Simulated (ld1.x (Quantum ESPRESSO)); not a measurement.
**Building the PAW potential for Hf (LDA (PZ), scalar-relativistic).**

ld1.x (Quantum ESPRESSO) 7.5 was run on this input:

```
&input
   title='Hf', zed=72., rel=1, dft='PZ', iswitch=3,
   config='[Xe] 4f14 5d2 6s2 6p0',
   nld=3, rlderiv=3.60, eminld=-7.0, emaxld=5.0, deld=0.02
 /
 &inputp
   pseudotype=3, lpaw=.true., tm=.true., lloc=-2, rcloc=2.55,
   nlcc=.true., new_core_ps=.true., rcore=1.85,
   which_augfun='BESSEL', rmatch_augfun=1.35,
   file_pseudopw='Hf.UPF', file_wfcaegen='ae.wfc', file_wfcncgen='nc.wfc', file_beta='beta', file_chi='chi', file_wfcusgen='us.wfc'
 /
6
5S  1  0   2.00   0.00  1.45  1.95  0.0
6S  2  0   2.00   0.00  1.45  1.95  0.0
5P  2  1   6.00   0.00  1.90  2.45  0.0
6P  3  1   0.00   0.00  1.90  2.45  0.0
5D  3  2   2.00   0.00  2.75  3.30  0.0
5D  3  2   0.00   2.00  2.75  3.30  0.0
 &test
   configts(1)='5s2 5p6 5d2 6s2 6p0'
 /
```

Command:

```bash
ld1.x < Hf.in > Hf.out
```

Output (shortened: banner, matrices, multipoles, cross overlaps and the repeated all-electron block are left out):

```
Program LD1 v.7.5
     --------------------------- All-electron run ----------------------------

     Hf
     scalar relativistic calculation

     atomic number is 72.00
     dft =PZ   lsd =0 sic =0 latt =0  beta=0.20 tr2=1.0E-14
     Exchange-correlation= PZ
                           (   1   1   0   0   0   0   0)
     mesh =1271 r(mesh) =  99.31870 a.u. xmin = -7.00 dx = 0.01250
     1 Ry =  13.60569312 eV, c = 137.03599908

     n l     nl                  e(Ry)          e(Ha)          e(eV)
     1 0     1S 1( 2.00)     -4794.4780     -2397.2390    -65232.1967
     2 0     2S 1( 2.00)      -820.0308      -410.0154    -11157.0871
     2 1     2P 1( 6.00)      -720.3082      -360.1541     -9800.2927
     3 0     3S 1( 2.00)      -186.8054       -93.4027     -2541.6176
     3 1     3P 1( 6.00)      -157.0189       -78.5095     -2136.3510
     4 0     4S 1( 2.00)       -37.5853       -18.7926      -511.3736
     4 1     4P 1( 6.00)       -27.8086       -13.9043      -378.3558
     3 2     3D 1(10.00)      -121.7044       -60.8522     -1655.8734
     5 0     5S 1( 2.00)        -4.9368        -2.4684       -67.1680
     5 1     5P 1( 6.00)        -2.6246        -1.3123       -35.7094
     4 2     4D 1(10.00)       -15.1749        -7.5875      -206.4657
     4 3     4F 1(14.00)        -1.2519        -0.6259       -17.0323
     5 2     5D 1( 2.00)        -0.2111        -0.1056        -2.8727
     6 0     6S 1( 2.00)        -0.3872        -0.1936        -5.2686
     6 1     6P 1( 0.00)        -0.1080        -0.0540        -1.4690

     final scf error:  4.8E-16 reached in  24 iterations

     Etot =  -30138.409397 Ry,  -15069.204699 Ha, -410053.949474 eV

     Ekin =   33018.532914 Ry,   16509.266457 Ha,  449240.026205 eV
     Encl =  -74371.902231 Ry,  -37185.951116 Ha,-1011881.278731 eV
     Eh   =   11812.103472 Ry,    5906.051736 Ha,  160711.854978 eV
     Exc  =    -597.143553 Ry,    -298.571776 Ha,   -8124.551926 eV

     normalization and overlap integrals

     s(1S/1S) =  1.000000  <r> =   0.0190  <r2> =    0.0005  r(max) =   0.0120
     s(2S/2S) =  1.000000  <r> =   0.0804  <r2> =    0.0076  r(max) =   0.0679
     s(2P/2P) =  1.000000  <r> =   0.0717  <r2> =    0.0063  r(max) =   0.0556
     s(3S/3S) =  1.000000  <r> =   0.2088  <r2> =    0.0499  r(max) =   0.1917
     s(3P/3P) =  1.000000  <r> =   0.2087  <r2> =    0.0505  r(max) =   0.1893
     s(4S/4S) =  1.000000  <r> =   0.4685  <r2> =    0.2479  r(max) =   0.4375
     s(4P/4P) =  1.000000  <r> =   0.4979  <r2> =    0.2822  r(max) =   0.4599
     s(3D/3D) =  1.000000  <r> =   0.1890  <r2> =    0.0419  r(max) =   0.1550
     s(5S/5S) =  1.000000  <r> =   1.1343  <r2> =    1.4489  r(max) =   1.0109
     s(5P/5P) =  1.000000  <r> =   1.3431  <r2> =    2.0542  r(max) =   1.1599
     s(4D/4D) =  1.000000  <r> =   0.5354  <r2> =    0.3327  r(max) =   0.4716
     s(4F/4F) =  1.000000  <r> =   0.6772  <r2> =    0.5954  r(max) =   0.4542
     s(5D/5D) =  1.000000  <r> =   2.4926  <r2> =    7.7805  r(max) =   1.7089
     s(6S/6S) =  1.000000  <r> =   3.4238  <r2> =   13.3774  r(max) =   2.8888
     s(6P/6P) =  1.000000  <r> =   5.0253  <r2> =   29.3667  r(max) =   4.0484

     ------------------------ End of All-electron run ------------------------

     --------------------- Generating PAW atomic setup --------------------

      Generating local potential from pseudized AE potential:
      Matching radius rcloc =   2.5500
      Enforcing V''(0)=0 (lloc=-2)

      Local pseudo, rcloc= 2.581 Estimated cut-off energy=     4.84 Ry

      Computing core charge for nlcc:

       r > 1.87 : true rho core
      Core charge pseudized with two Bessel functions
      Integrated core pseudo-charge :   2.84
      Wfc-us  5S rcutus= 1.961  Estimated cut-off energy=    14.61 Ry
      Wfc-us  6S rcutus= 1.961  Estimated cut-off energy=    29.71 Ry
      Wfc-us  5P rcutus= 2.456  Estimated cut-off energy=    14.50 Ry
      Wfc-us  6P rcutus= 2.456  Estimated cut-off energy=    27.23 Ry
      Wfc-us  5D rcutus= 3.315  Estimated cut-off energy=    10.60 Ry
      Wfc-us  5D rcutus= 3.315  Estimated cut-off energy=    10.66 Ry

     Required augmentation: BESSEL   radius:    1.350000
     Suggested rho cutoff for augmentation:  53.32 Ry

     Estimated PAW energy = -677.639613 Ryd

     ------------------- End of pseudopotential generation -------------------

     Computing logarithmic derivative in   3.59521
     Computing logarithmic derivative in   3.59521
     Computing the partial wave expansion
     R is outside the sphere for l=    0 j= 0.00
     R is outside the sphere for l=    0 j= 0.00
     R is outside the sphere for l=    1 j= 0.00
     R is outside the sphere for l=    1 j= 0.00
     R is outside the sphere for l=    2 j= 0.00
     R is outside the sphere for l=    2 j= 0.00

     ---------------------- Testing the pseudopotential ----------------------

     Hf
     scalar relativistic calculation

     atomic number is 72.00   valence charge is 12.00
     dft = SLA  PZ   NOGX NOGC   lsd =0 sic =0 latt =0  beta=0.20 tr2=1.0E-14
     mesh =1271 r(mesh) =  99.31870 xmin = -7.00 dx = 0.01250

     n l     nl             e AE (Ry)        e PS (Ry)    De AE-PS (Ry)
     1 0     5S   1( 2.00)       -4.93676       -4.93670       -0.00006
     2 1     5P   1( 6.00)       -2.62460       -2.62455       -0.00005
     3 2     5D   1( 2.00)       -0.21114       -0.21113       -0.00002
     2 0     6S   1( 2.00)       -0.38723       -0.38723       -0.00000
     3 1     6P   1( 0.00)       -0.10797       -0.10797        0.00000

     eps = 3.6E-15  iter =  6

     Etot =  -30138.409397 Ry,  -15069.204699 Ha, -410053.949474 eV
     Etotps =  -677.639608 Ry,    -338.819804 Ha,   -9219.756560 eV

     Ekin =     201.254139 Ry,     100.627070 Ha,    2738.202056 eV
     Encl =    -356.947869 Ry,    -178.473935 Ha,   -4856.523170 eV
     Ehrt =      75.197887 Ry,      37.598944 Ha,    1023.119374 eV
     Ecxc =    -597.143765 Ry,    -298.571883 Ha,   -8124.554820 eV
     (Ecc =      -2.570853 Ry,      -1.285427 Ha,     -34.978240 eV)

     ---------------------- End of pseudopotential test ----------------------
```

Generation and configuration tests took about 3.6 s on one core of a shared server CPU.

Transferability test of the new file with ld1.x, input:

```
&input
   title='Hf', zed=72., rel=1, dft='PZ', iswitch=2,
   config='[Xe] 4f14 5d2 6s2 6p0'
 /
 &test
   file_pseudo='Hf.UPF', nconf=10,
   configts(1)='5s2 5p6 5d2 6s2 6p0',
   configts(2)='5s2 5p6 5d2 6s1 6p0',
   configts(3)='5s2 5p6 5d2 6s0 6p0',
   configts(4)='5s2 5p6 5d1 6s0 6p0',
   configts(5)='5s2 5p6 5d1 6s2 6p0',
   configts(6)='5s2 5p6 5d2 6s1 6p1',
   configts(7)='5s2 5p6 5d2.5 6s1.5 6p0',
   configts(8)='5s2 5p6 5d1 6s2 6p1',
   configts(9)='5s2 5p6 5d2 6s2 6p0', lsdts(9)=1,
   configts(10)='5s2 5p6 5d2 6s1 6p0', lsdts(10)=1
 /
```

```bash
ld1.x < Hf.test.in > Hf.test.out
```

Pseudopotential blocks of its output, shortened (energy terms left out; the distinct warnings before each block abridged to one line each):

```
     ---------------------- Testing the pseudopotential ----------------------

     n l     nl             e AE (Ry)        e PS (Ry)    De AE-PS (Ry)
     1 0     5S   1( 2.00)       -4.93676       -4.93670       -0.00006
     2 1     5P   1( 6.00)       -2.62460       -2.62455       -0.00005
     3 2     5D   1( 2.00)       -0.21114       -0.21113       -0.00002
     2 0     6S   1( 2.00)       -0.38723       -0.38723       -0.00000
     3 1     6P   1( 0.00)       -0.10797       -0.10797        0.00000

     eps = 3.6E-15  iter =  6

     Etot =  -30138.409397 Ry,  -15069.204699 Ha, -410053.949474 eV
     Etotps =  -677.639608 Ry,    -338.819804 Ha,   -9219.756560 eV

     ---------------------- End of pseudopotential test ----------------------

          Warning: n=1, l=0 expected 0 nodes, found 1
     ---------------------- Testing the pseudopotential ----------------------

     n l     nl             e AE (Ry)        e PS (Ry)    De AE-PS (Ry)
     1 0     5S   1( 2.00)       -5.45345       -5.45571        0.00226
     2 1     5P   1( 6.00)       -3.14122       -3.14341        0.00219
     3 2     5D   1( 2.00)       -0.69706       -0.69870        0.00164
     2 0     6S   1( 1.00)       -0.82771       -0.82872        0.00101
     3 1     6P   1( 0.00)       -0.47939       -0.47993        0.00054

     eps = 7.6E-15  iter = 16

     Etot =  -30137.806834 Ry,  -15068.903417 Ha, -410045.751188 eV
     Etotps =  -677.036388 Ry,    -338.518194 Ha,   -9211.549334 eV
     dEtot_ae =       0.602563 Ry
     dEtot_ps =       0.603220 Ry,   Delta E=      -0.000657 Ry

     ---------------------- End of pseudopotential test ----------------------

          ---------------------- Testing the pseudopotential ----------------------

     n l     nl             e AE (Ry)        e PS (Ry)    De AE-PS (Ry)
     1 0     5S   1( 2.00)       -6.05513       -6.06176        0.00663  !
     2 1     5P   1( 6.00)       -3.74035       -3.74636        0.00601  !
     3 2     5D   1( 2.00)       -1.25073       -1.25440        0.00368
     2 0     6S   1( 0.00)       -1.30828       -1.31165        0.00338
     3 1     6P   1( 0.00)       -0.89133       -0.89367        0.00235

     eps = 2.4E-15  iter = 17

     Etot =  -30136.740928 Ry,  -15068.370464 Ha, -410031.248794 eV
     Etotps =  -675.968138 Ry,    -337.984069 Ha,   -9197.015040 eV
     dEtot_ae =       1.668469 Ry
     dEtot_ps =       1.671471 Ry,   Delta E=      -0.003002 Ry

     ---------------------- End of pseudopotential test ----------------------

          BEWARE! Errors in PS-KS equations
     Warning: n=2, l=0 expected 1 nodes, found 3
     Warning: n=2, l=1 expected 0 nodes, found 1
     Warning: n=3, l=1 expected 1 nodes, found 3
     ---------------------- Testing the pseudopotential ----------------------

     n l     nl             e AE (Ry)        e PS (Ry)    De AE-PS (Ry)
     1 0     5S   1( 2.00)       -6.95108       -8.16486        1.21377  !
     2 1     5P   1( 6.00)       -4.61533       -5.73817        1.12284  !
     3 2     5D   1( 1.00)       -2.01572       -1.71360       -0.30212  !
     2 0     6S   1( 0.00)       -1.91984       -1.91984        0.00000
     3 1     6P   1( 0.00)       -1.41460       -1.41460        0.00000

     eps = 5.6E-16  iter = 16

     Etot =  -30135.116480 Ry,  -15067.558240 Ha, -410009.147058 eV
     Etotps =  -630.154025 Ry,    -315.077012 Ha,   -8573.682284 eV
     dEtot_ae =       3.292917 Ry
     dEtot_ps =      47.485583 Ry,   Delta E=     -44.192667 Ry

     ---------------------- End of pseudopotential test ----------------------

          ---------------------- Testing the pseudopotential ----------------------

     n l     nl             e AE (Ry)        e PS (Ry)    De AE-PS (Ry)
     1 0     5S   1( 2.00)       -5.62683       -5.63264        0.00580  !
     2 1     5P   1( 6.00)       -3.30295       -3.30736        0.00440
     3 2     5D   1( 1.00)       -0.80474       -0.80629        0.00155
     2 0     6S   1( 2.00)       -0.88869       -0.88982        0.00113
     3 1     6P   1( 0.00)       -0.51785       -0.52033        0.00248

     eps = 6.8E-15  iter = 16

     Etot =  -30137.914757 Ry,  -15068.957379 Ha, -410047.219552 eV
     Etotps =  -677.144001 Ry,    -338.572001 Ha,   -9213.013482 eV
     dEtot_ae =       0.494640 Ry
     dEtot_ps =       0.495607 Ry,   Delta E=      -0.000967 Ry

     ---------------------- End of pseudopotential test ----------------------

          ---------------------- Testing the pseudopotential ----------------------

     n l     nl             e AE (Ry)        e PS (Ry)    De AE-PS (Ry)
     1 0     5S   1( 2.00)       -5.04594       -5.04492       -0.00102
     2 1     5P   1( 6.00)       -2.73311       -2.73227       -0.00083
     3 2     5D   1( 2.00)       -0.30062       -0.30028       -0.00034
     2 0     6S   1( 1.00)       -0.45556       -0.45566        0.00010
     3 1     6P   1( 1.00)       -0.15873       -0.15922        0.00050

     eps = 8.5E-15  iter = 12

     Etot =  -30138.121811 Ry,  -15069.060906 Ha, -410050.036665 eV
     Etotps =  -677.352081 Ry,    -338.676040 Ha,   -9215.844544 eV
     dEtot_ae =       0.287586 Ry
     dEtot_ps =       0.287528 Ry,   Delta E=       0.000058 Ry

     ---------------------- End of pseudopotential test ----------------------

          ---------------------- Testing the pseudopotential ----------------------

     n l     nl             e AE (Ry)        e PS (Ry)    De AE-PS (Ry)
     1 0     5S   1( 2.00)       -4.88098       -4.87898       -0.00199
     2 1     5P   1( 6.00)       -2.57271       -2.57112       -0.00159
     3 2     5D   1( 2.50)       -0.18180       -0.18112       -0.00067
     2 0     6S   1( 1.50)       -0.37259       -0.37218       -0.00040
     3 1     6P   1( 0.00)       -0.10298       -0.10273       -0.00026

     eps = 4.1E-15  iter = 11

     Etot =  -30138.317677 Ry,  -15069.158838 Ha, -410052.701556 eV
     Etotps =  -677.547698 Ry,    -338.773849 Ha,   -9218.506049 eV
     dEtot_ae =       0.091720 Ry
     dEtot_ps =       0.091911 Ry,   Delta E=      -0.000191 Ry

     ---------------------- End of pseudopotential test ----------------------

          ---------------------- Testing the pseudopotential ----------------------

     n l     nl             e AE (Ry)        e PS (Ry)    De AE-PS (Ry)
     1 0     5S   1( 2.00)       -5.19144       -5.18727       -0.00416
     2 1     5P   1( 6.00)       -2.86792       -2.86351       -0.00441
     3 2     5D   1( 1.00)       -0.38263       -0.37860       -0.00403
     2 0     6S   1( 2.00)       -0.49482       -0.49351       -0.00130
     3 1     6P   1( 1.00)       -0.17430       -0.17628        0.00199

     eps = 5.4E-15  iter = 18

     Etot =  -30138.256076 Ry,  -15069.128038 Ha, -410051.863432 eV
     Etotps =  -677.487934 Ry,    -338.743967 Ha,   -9217.692929 eV
     dEtot_ae =       0.153321 Ry
     dEtot_ps =       0.151674 Ry,   Delta E=       0.001647 Ry

     ---------------------- End of pseudopotential test ----------------------

          ---------------------- Testing the pseudopotential ----------------------

     n l     nl             e AE (Ry)        e PS (Ry)    De AE-PS (Ry)
     1 0     5S   1( 1.00)       -4.94660       -4.94659       -0.00001
     2 1     5P   1( 3.00)       -2.64163       -2.64158       -0.00005
     3 2     5D   1( 2.00)       -0.23595       -0.23608        0.00013
     2 0     6S   1( 1.00)       -0.40699       -0.40717        0.00018
     3 1     6P   1( 0.00)       -0.11727       -0.11733        0.00006
     1 0     5S   2( 1.00)       -4.90729       -4.90788        0.00059
     2 1     5P   2( 3.00)       -2.58798       -2.58888        0.00090
     3 2     5D   2( 0.00)       -0.17093       -0.17163        0.00070
     2 0     6S   2( 1.00)       -0.35673       -0.35716        0.00042
     3 1     6P   2( 0.00)       -0.09352       -0.09364        0.00012

     eps = 4.6E-15  iter = 22

     Etot =  -30138.441789 Ry,  -15069.220895 Ha, -410054.390187 eV
     Etotps =  -677.671709 Ry,    -338.835855 Ha,   -9220.193314 eV
     dEtot_ae =      -0.032392 Ry
     dEtot_ps =      -0.032101 Ry,   Delta E=      -0.000291 Ry

     ---------------------- End of pseudopotential test ----------------------

          ---------------------- Testing the pseudopotential ----------------------

     n l     nl             e AE (Ry)        e PS (Ry)    De AE-PS (Ry)
     1 0     5S   1( 1.00)       -5.46711       -5.46913        0.00202
     2 1     5P   1( 3.00)       -3.16399       -3.16582        0.00183
     3 2     5D   1( 2.00)       -0.73777       -0.73918        0.00140
     2 0     6S   1( 1.00)       -0.86934       -0.87057        0.00123
     3 1     6P   1( 0.00)       -0.50773       -0.50859        0.00086
     1 0     5S   2( 1.00)       -5.41924       -5.42191        0.00267
     2 1     5P   2( 3.00)       -3.09612       -3.09918        0.00306
     3 2     5D   2( 0.00)       -0.62007       -0.62304        0.00298
     2 0     6S   2( 0.00)       -0.73760       -0.73944        0.00183
     3 1     6P   2( 0.00)       -0.40855       -0.40979        0.00125

     eps = 1.1E-15  iter = 25

     Etot =  -30137.890292 Ry,  -15068.945146 Ha, -410046.886691 eV
     Etotps =  -677.119094 Ry,    -338.559547 Ha,   -9212.674596 eV
     dEtot_ae =       0.519105 Ry
     dEtot_ps =       0.520515 Ry,   Delta E=      -0.001410 Ry

     ---------------------- End of pseudopotential test ----------------------
```
